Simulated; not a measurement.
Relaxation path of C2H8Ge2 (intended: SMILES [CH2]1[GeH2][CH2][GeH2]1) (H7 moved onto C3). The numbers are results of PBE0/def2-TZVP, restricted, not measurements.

```xyz
12

C      0.4940    -0.0757     1.3430
Ge     1.7316    -0.0393    -0.1562
C      0.0987     0.1840    -1.1879
Ge    -1.1390     0.1476     0.3113
H      0.6614     0.7799     2.0289
H      0.5150    -1.0550     1.8635
H     -0.9427     0.5854    -1.0939
H      2.4019    -1.4147    -0.4020
H      0.0776     1.1633    -1.7084
H     -0.0687    -0.6716    -1.8738
H     -1.8093     1.5230     0.5572
H     -2.0206    -1.1269     0.3183
```
Charge 0, spin multiplicity 1.

Energy above the end point at the optimiser's evaluations (trial steps that it rejected included):

```
evaluation | kcal/mol
        1 | ############################## 99.06
        2 | ################ 53.08
        3 | ########## 32.33
        4 | ####### 23.26
        5 | ##### 16.50
        6 | ### 9.98
        7 | # 4.47
        8 | # 1.87
        9 |  1.07
       10 |  1.21
       11 |  0.46
       12 |  0.36
       13 |  0.32
       14 |  0.23
       15 |  0.26
       16 |  0.38
       17 |  0.18
       18 |  0.12
       19 |  0.09
       20 |  0.06
       21 |  0.02
       22 |  0.02
       23 |  0.00
       24 |  0.00
       25 |  0.00
       26 |  0.00
       27 |  0.00
       28 |  0.00
```

Distances along the way (Å):

| evaluation | Ge2–C3 | Ge2–H7 | C3–H7 |
|---|---|---|---|
| 1 | 1.94 | 2.90 | 1.12 |
| 6 | 2.70 | 3.73 | 1.10 |
| 11 | 3.30 | 4.38 | 1.09 |
| 17 | 3.37 | 4.44 | 1.09 |
| 22 | 3.49 | 4.55 | 1.09 |
| 28 | 3.53 | 4.59 | 1.09 |

Outcome: it rearranges, SMILES [CH3][GeH2][CH2][GeH]; minimum (C1). Another start of this set ends 14.8 kcal/mol lower at this level (the intended four-membered ring; bonds 4 C–Ge, 4 C–H, 4 Ge–H; D2h).
